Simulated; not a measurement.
Nudged elastic band run: H9NOSi2

Input:

```yaml
crystal:
  periodic: [false, false, false]
  atoms:
    - { symbol: Si, position_ang: [-0.949117, 0.370858, 0.803527] }
    - { symbol: Si, position_ang: [0.158731, -1.69649, 0.701752] }
    - { symbol: H, position_ang: [-2.083706, 0.317734, -0.181175] }
    - { symbol: H, position_ang: [-1.57156, 0.524826, 2.148556] }
    - { symbol: "N", position_ang: [0.208074, 1.644041, 0.596177] }
    - { symbol: H, position_ang: [1.223202, -0.185769, -1.876326] }
    - { symbol: O, position_ang: [0.981456, 0.715353, -2.146682] }
    - { symbol: H, position_ang: [1.144454, -1.869084, 1.804222] }
    - { symbol: H, position_ang: [-0.800216, -2.838228, 0.746749] }
    - { symbol: H, position_ang: [0.915735, -1.831454, -0.584517] }
    - { symbol: H, position_ang: [0.673355, 1.66533, -0.309844] }
    - { symbol: H, position_ang: [-0.038162, 2.576054, 0.909972] }
    - { symbol: H, position_ang: [0.137756, 0.606827, -2.612308] }
magnetization:
  spin_polarized: true
basis:
  gaussian: { orbitals: "6-31G*" }
hamiltonian:
  xc: b3lyp
  dispersion: d4
neb:
  order_check: false
  images: 5
  f_tol: 0.05
  max_iterations: 60
  final_atoms:
    - { symbol: Si, position_ang: [-1.18156582, 1.27932053, -0.24451604] }
    - { symbol: Si, position_ang: [0.94667882, -2.14686359, 0.29933774] }
    - { symbol: H, position_ang: [-2.23858358, 2.31175933, -0.31146556] }
    - { symbol: H, position_ang: [-1.6325274, 0.03632054, 0.44223301] }
    - { symbol: "N", position_ang: [0.10570453, 1.86251187, 0.74178094] }
    - { symbol: H, position_ang: [0.80954847, -1.3948281, -0.97674668] }
    - { symbol: O, position_ang: [-0.85478721, 0.97552592, -1.85321673] }
    - { symbol: H, position_ang: [1.17942485, -1.17940033, 1.4026266] }
    - { symbol: H, position_ang: [-0.29502697, -2.91612274, 0.55401993] }
    - { symbol: H, position_ang: [2.109985, -3.06357904, 0.19340312] }
    - { symbol: H, position_ang: [0.54612701, 2.75674201, 0.56463389] }
    - { symbol: H, position_ang: [0.73562984, 1.22350584, 1.21001718] }
    - { symbol: H, position_ang: [-0.23060553, 0.25510575, -2.02200441] }
  initial_path:
    images:
      - { positions_ang: [[-0.949117, 0.370858, 0.803527], [0.158731, -1.69649, 0.701752], [-2.083706, 0.317734, -0.181175], [-1.57156, 0.524826, 2.148556], [0.208074, 1.644041, 0.596177], [1.223202, -0.185769, -1.876326], [0.981456, 0.715353, -2.146682], [1.144454, -1.869084, 1.804222], [-0.800216, -2.838228, 0.746749], [0.915735, -1.831454, -0.584517], [0.673355, 1.66533, -0.309844], [-0.038162, 2.576054, 0.909972], [0.137756, 0.606827, -2.612308]] }
      - { positions_ang: [[-0.89849977, 0.41567671, 0.59796337], [0.26386301, -1.71403645, 0.60594277], [-2.08566711, 0.45365157, -0.27512802], [-1.45483692, 0.43234935, 1.95967995], [0.24030484, 1.69721949, 0.54598556], [1.00244336, -0.329169, -1.60827741], [0.62950675, 0.56737417, -2.00999254], [1.06286247, -1.7830058, 1.80605442], [-0.75035893, -2.78898172, 0.64172717], [1.13755162, -2.06485046, -0.44757672], [0.64308609, 1.90853775, -0.31255806], [0.04763314, 2.49659455, 1.03745473], [0.16211346, 0.70863783, -2.54117221]] }
      - { positions_ang: [[-0.84788255, 0.46049542, 0.39239974], [0.36899503, -1.7315829, 0.51013353], [-2.08762823, 0.58956914, -0.36908104], [-1.33811383, 0.3398727, 1.7708039], [0.27253567, 1.75039799, 0.49579412], [0.78168471, -0.47256899, -1.34022882], [0.27755749, 0.41939533, -1.87330308], [0.98127095, -1.6969276, 1.80788684], [-0.70050187, -2.73973544, 0.53670534], [1.35936824, -2.29824691, -0.31063644], [0.61281718, 2.15174551, -0.31527212], [0.13342828, 2.4171351, 1.16493745], [0.18647092, 0.81044866, -2.47003642]] }
      - { positions_ang: [[-0.79726532, 0.50531413, 0.18683611], [0.47412704, -1.74912935, 0.4143243], [-2.08958934, 0.72548671, -0.46303407], [-1.22139075, 0.24739605, 1.58192786], [0.30476651, 1.80357648, 0.44560267], [0.56092607, -0.61596899, -1.07218023], [-0.07439176, 0.2714165, -1.73661363], [0.89967942, -1.6108494, 1.80971926], [-0.6506448, -2.69048916, 0.43168351], [1.58118486, -2.53164337, -0.17369616], [0.58254827, 2.39495326, -0.31798617], [0.21922342, 2.33767566, 1.29242018], [0.21082838, 0.9122595, -2.39890063]] }
      - { positions_ang: [[-0.92536549, 0.76331627, 0.04305206], [0.6316443, -1.88170743, 0.37599545], [-2.13925409, 1.25424425, -0.41251123], [-1.3584363, 0.17703755, 1.20202957], [0.23841252, 1.82322161, 0.54432876], [0.6438002, -0.87558869, -1.04036905], [-0.33452358, 0.50611964, -1.77548133], [0.9929279, -1.46703305, 1.67402171], [-0.53210553, -2.76570035, 0.47246232], [1.75745157, -2.70895526, -0.05132973], [0.57040785, 2.51554951, -0.02377949], [0.39135889, 1.96628572, 1.26495251], [0.06368374, 0.69320825, -2.27326855]] }
      - { positions_ang: [[-1.05346566, 1.0213184, -0.10073199], [0.78916156, -2.01428551, 0.33766659], [-2.18891883, 1.78300179, -0.36198839], [-1.49548185, 0.10667905, 0.82213129], [0.17205853, 1.84286674, 0.64305485], [0.72667433, -1.1352084, -1.00855786], [-0.5946554, 0.74082278, -1.81434903], [1.08617637, -1.32321669, 1.53832416], [-0.41356625, -2.84091155, 0.51324112], [1.93371829, -2.88626715, 0.0710367], [0.55826743, 2.63614576, 0.2704272], [0.56349437, 1.59489578, 1.23748485], [-0.08346089, 0.474157, -2.14763648]] }
      - { positions_ang: [[-1.18156582, 1.27932053, -0.24451604], [0.94667882, -2.14686359, 0.29933774], [-2.23858358, 2.31175933, -0.31146556], [-1.6325274, 0.03632054, 0.44223301], [0.10570453, 1.86251187, 0.74178094], [0.80954847, -1.3948281, -0.97674668], [-0.85478721, 0.97552592, -1.85321673], [1.17942485, -1.17940033, 1.4026266], [-0.29502697, -2.91612274, 0.55401993], [2.109985, -3.06357904, 0.19340312], [0.54612701, 2.75674201, 0.56463389], [0.73562984, 1.22350584, 1.21001718], [-0.23060553, 0.25510575, -2.02200441]] }
```

Launched with:

```bash
$ dft run input.yaml --threads 2 --pin off --max-ram 3072MiB --backend cpu --events-out ev --progress --plain --runs-dir out
```

Output, in part (warnings, iteration lines, the closing report on the highest movable image, with atoms numbered from 0):

```
NEB end point (image 0): max|allowed force component| = 2.860e-2 eV/Å (the criterion of neb.relax_end_points is 1.000e-2)
NEB end point (image 6): max|allowed force component| = 1.046e-2 eV/Å (the criterion of neb.relax_end_points is 1.000e-2)
NEB iter   1: max|band force component| = 4.027e1 eV/Å  barrier→ = 10.6274 eV  barrier← = 11.6395 eV  Δτ_max = 0.2000 Å  (188 SCF iters)
NEB iter   2: max|band force component| = 3.927e0 eV/Å  barrier→ = 2.0679 eV  barrier← = 3.0801 eV  Δτ_max = 0.2000 Å  (151 SCF iters)
NEB iter   3: max|band force component| = 1.845e0 eV/Å  barrier→ = 1.9847 eV  barrier← = 2.9969 eV  Δτ_max = 0.2000 Å  (144 SCF iters)
NEB iter   4: max|band force component| = 1.990e0 eV/Å  barrier→ = 1.9270 eV  barrier← = 2.9391 eV  Δτ_max = 0.0991 Å  (144 SCF iters)
NEB iter   5: max|band force component| = 1.545e0 eV/Å  barrier→ = 1.8529 eV  barrier← = 2.8650 eV  Δτ_max = 0.0999 Å  (134 SCF iters)
NEB iter   6: max|band force component| = 7.225e-1 eV/Å  barrier→ = 1.8064 eV  barrier← = 2.8186 eV  Δτ_max = 0.1004 Å  (136 SCF iters)
NEB iter   7: max|band force component| = 6.911e-1 eV/Å  barrier→ = 1.7610 eV  barrier← = 2.7731 eV  Δτ_max = 0.1014 Å  (136 SCF iters)
NEB iter   8: max|band force component| = 1.163e0 eV/Å  barrier→ = 1.5891 eV  barrier← = 2.6013 eV  Δτ_max = 0.0501 Å  (137 SCF iters)
NEB iter   9: max|band force component| = 1.290e0 eV/Å  barrier→ = 1.4902 eV  barrier← = 2.5023 eV  Δτ_max = 0.0997 Å  (130 SCF iters)
NEB iter  10: max|band force component| = 1.343e0 eV/Å  barrier→ = 1.2601 eV  barrier← = 2.2722 eV  Δτ_max = 0.2000 Å  (136 SCF iters)
NEB iter  11: max|band force component| = 1.706e0 eV/Å  barrier→ = 0.8727 eV  barrier← = 1.8848 eV  Δτ_max = 0.1017 Å  (134 SCF iters)
NEB iter  12: max|band force component| = 8.299e-1 eV/Å  barrier→ = 0.6546 eV  barrier← = 1.6668 eV  Δτ_max = 0.1967 Å  (133 SCF iters)
NEB iter  13: max|band force component| = 6.783e-1 eV/Å  barrier→ = 0.5772 eV  barrier← = 1.5893 eV  Δτ_max = 0.1999 Å  (132 SCF iters)
NEB iter  14: max|band force component| = 1.823e0 eV/Å  barrier→ = 0.4825 eV  barrier← = 1.4946 eV  Δτ_max = 0.1002 Å  (133 SCF iters)
NEB iter  15: max|band force component| = 3.614e-1 eV/Å  barrier→ = 0.4803 eV  barrier← = 1.4924 eV  CI = image 2  Δτ_max = 0.2000 Å  (128 SCF iters)
NEB iter  16: max|band force component| = 2.020e0 eV/Å  barrier→ = 0.8580 eV  barrier← = 1.8701 eV  CI = image 2  Δτ_max = 0.1013 Å  (135 SCF iters)
NEB iter  17: max|band force component| = 2.379e0 eV/Å  barrier→ = 0.9096 eV  barrier← = 1.9217 eV  CI = image 2  Δτ_max = 0.2000 Å  (130 SCF iters)
NEB iter  18: max|band force component| = 2.596e0 eV/Å  barrier→ = 1.1535 eV  barrier← = 2.1657 eV  CI = image 2  Δτ_max = 0.2000 Å  (130 SCF iters)
NEB iter  19: max|band force component| = 2.805e0 eV/Å  barrier→ = 1.3506 eV  barrier← = 2.3627 eV  CI = image 2  Δτ_max = 0.1982 Å  (130 SCF iters)
NEB iter  20: max|band force component| = 2.710e0 eV/Å  barrier→ = 1.8373 eV  barrier← = 2.8495 eV  CI = image 2  Δτ_max = 0.2000 Å  (133 SCF iters)
NEB iter  21: max|band force component| = 1.926e0 eV/Å  barrier→ = 2.3960 eV  barrier← = 3.4081 eV  CI = image 2  Δτ_max = 0.1927 Å  (137 SCF iters)
NEB iter  22: max|band force component| = 2.096e0 eV/Å  barrier→ = 2.2454 eV  barrier← = 3.2575 eV  CI = image 2  Δτ_max = 0.2000 Å  (138 SCF iters)
NEB iter  23: max|band force component| = 1.974e0 eV/Å  barrier→ = 2.1066 eV  barrier← = 3.1187 eV  CI = image 2  Δτ_max = 0.2000 Å  (129 SCF iters)
NEB iter  24: max|band force component| = 1.351e0 eV/Å  barrier→ = 1.8594 eV  barrier← = 2.8715 eV  CI = image 2  Δτ_max = 0.1998 Å  (134 SCF iters)
NEB iter  25: max|band force component| = 5.956e-1 eV/Å  barrier→ = 1.7356 eV  barrier← = 2.7477 eV  CI = image 2  Δτ_max = 0.1955 Å  (130 SCF iters)
NEB iter  26: max|band force component| = 4.010e-1 eV/Å  barrier→ = 1.7333 eV  barrier← = 2.7454 eV  CI = image 2  Δτ_max = 0.2000 Å  (128 SCF iters)
NEB iter  27: max|band force component| = 5.205e-1 eV/Å  barrier→ = 1.7155 eV  barrier← = 2.7276 eV  CI = image 2  Δτ_max = 0.1007 Å  (133 SCF iters)
NEB iter  28: max|band force component| = 4.219e-1 eV/Å  barrier→ = 1.6993 eV  barrier← = 2.7114 eV  CI = image 2  Δτ_max = 0.1008 Å  (129 SCF iters)
NEB iter  29: max|band force component| = 4.014e-1 eV/Å  barrier→ = 1.6840 eV  barrier← = 2.6961 eV  CI = image 2  Δτ_max = 0.1008 Å  (131 SCF iters)
NEB iter  30: max|band force component| = 2.396e-1 eV/Å  barrier→ = 1.6731 eV  barrier← = 2.6853 eV  CI = image 2  Δτ_max = 0.0992 Å  (128 SCF iters)
NEB iter  31: max|band force component| = 3.405e-1 eV/Å  barrier→ = 1.6712 eV  barrier← = 2.6833 eV  CI = image 2  Δτ_max = 0.0502 Å  (129 SCF iters)
NEB iter  32: max|band force component| = 1.972e-1 eV/Å  barrier→ = 1.6613 eV  barrier← = 2.6734 eV  CI = image 2  Δτ_max = 0.0502 Å  (125 SCF iters)
NEB iter  33: max|band force component| = 1.609e-1 eV/Å  barrier→ = 1.6591 eV  barrier← = 2.6712 eV  CI = image 2  Δτ_max = 0.0502 Å  (125 SCF iters)
NEB iter  34: max|band force component| = 6.089e-2 eV/Å  barrier→ = 1.6575 eV  barrier← = 2.6696 eV  CI = image 2  Δτ_max = 0.0502 Å  (129 SCF iters)
NEB iter  35: max|band force component| = 7.877e-2 eV/Å  barrier→ = 1.6563 eV  barrier← = 2.6685 eV  CI = image 2  Δτ_max = 0.0251 Å  (127 SCF iters)
NEB iter  36: max|band force component| = 6.009e-2 eV/Å  barrier→ = 1.6559 eV  barrier← = 2.6681 eV  CI = image 2  Δτ_max = 0.0250 Å  (124 SCF iters)
NEB iter  37: max|band force component| = 4.746e-2 eV/Å  barrier→ = 1.6558 eV  barrier← = 2.6680 eV  CI = image 2  Δτ_max = 0.0000 Å  (263 SCF iters)
Total energy: -19437.96243749 eV, -714.3319440535 hartree
Atom 0 at    -0.576309     0.631408     0.154430 Å, force    -0.005553     0.019177    -0.010911 eV/Å
Atom 1 at     0.341059    -2.119827     0.223838 Å, force     0.009771    -0.007244    -0.004792 eV/Å
Atom 2 at    -1.911969     0.270519    -0.362143 Å, force     0.000705    -0.000776    -0.000158 eV/Å
Atom 3 at    -0.378320     0.264215     1.578945 Å, force     0.004389    -0.012102     0.003858 eV/Å
Atom 4 at    -0.175740     2.320963     0.242684 Å, force     0.000556     0.004432     0.017593 eV/Å
Atom 5 at     0.577994    -0.569983    -1.182565 Å, force     0.002397    -0.031256     0.003870 eV/Å
Atom 6 at     0.410740     0.454473    -1.467090 Å, force     0.000185     0.011738     0.000711 eV/Å
Atom 7 at     1.377139    -2.152710     1.310631 Å, force    -0.001215    -0.000831    -0.001245 eV/Å
Atom 8 at    -0.942880    -2.465516     0.922689 Å, force    -0.003815     0.003925     0.001393 eV/Å
Atom 9 at     0.638727    -3.321079    -0.631688 Å, force    -0.002124     0.018229     0.003787 eV/Å
Atom 10 at    -0.336822     2.960530    -0.526546 Å, force    -0.002801     0.000545    -0.011409 eV/Å
Atom 11 at    -0.283602     2.788577     1.134172 Å, force     0.001823    -0.007244    -0.005229 eV/Å
Atom 12 at     1.259985     0.938429    -1.397254 Å, force    -0.004316     0.001406     0.002531 eV/Å
Dipole moment:     0.112245     1.068210    -0.222568 e Å
```

The forces met the threshold. Beside the main top the profile has a ripple of under 15 meV (maxima at images 2, 5), which may be a very shallow well or noise. A structure lower than the last end lies on the path between it and the top, so the climb from that side starts below the end, which may itself be a saddle point or a shallow side well. Neighbouring images differ by up to 2.6 eV, so the band resolves the path poorly. A vibrational analysis at the climbing image gives one clearly imaginary mode, 579i cm⁻¹: a first-order saddle point. The orbitals stay closed-shell, which can raise the energy where a bond breaks towards radicals; this wasn't checked here.

Final band (atoms are numbered from 1 in the order of the input):

| image | path coordinate (Å) | energy (kcal/mol) | Si1–Si2 (Å) | H6–O7 (Å) | Si1–O7 (Å) |
| --- | --- | --- | --- | --- | --- |
| 0 | 0.00 | 0.0 | 2.35 | 0.97 | 3.54 |
| 1 | 2.39 | 1.8 | 2.36 | 0.97 | 3.09 |
| 2 | 4.78 | 38.2 | 2.90 | 1.08 | 1.91 |
| 3 | 7.08 | -22.1 | 4.05 | 2.73 | 1.66 |
| 4 | 9.39 | -23.6 | 4.17 | 3.14 | 1.67 |
| 5 | 11.70 | -23.1 | 4.16 | 3.01 | 1.67 |
| 6 | 14.01 | -23.3 | 4.07 | 3.03 | 1.67 |

Run time: 18 min on 2 threads of Arm Neoverse N1, with other jobs on the host, peak memory 0.26 GiB.
